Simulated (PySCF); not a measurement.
## Lr⁸¹⁺ (lawrencium, charge +81) across methods

[Ar] 3d4, high-spin 5D determinant. Computed with PySCF 2.14 in an uncontracted even-tempered set (16 s from 30 bohr⁻², ratio 2.5; 13 p from 39 bohr⁻², ratio 2.5; 7 d from 39 bohr⁻², ratio 2.5; 4 f from 140 bohr⁻², ratio 2.7; 3 g from 210 bohr⁻², ratio 2.7), with scalar relativity by spin-free X2C-1e.

```tsv
method	E (hartree)	mean ε 3p α (eV)	mean ε 3p β (eV)	mean ε 3d α (eV)	Σ⟨r²⟩ (bohr²)	⟨S²⟩
B3LYP	-29628.62	-12391.1	-12346.7	-11219.6	0.2177	6.000
PBE0	-29628.38	-12398.0	-12351.3	-11224.9	0.2177	6.000
r2SCANh	-29628.00	-12393.8	-12345.4	-11217.2	0.2177	6.000
UHF	-29622.91329	-12499.6	-12419.2	-11307.4	0.2177	6.000
LDA	-29607.65	-12359.5	-12324.1	-11194.5	0.2178	6.000
r2SCAN	-29628.43	-12381.9	-12337.0	-11207.1	0.2177	6.000
PBE	-29629.84	-12363.5	-12327.8	-11196.8	0.2177	6.000
```

Spin-orbit coupling is strong in this species (close to jj coupling), so the high-spin LS determinant is a model state, not a physical level.
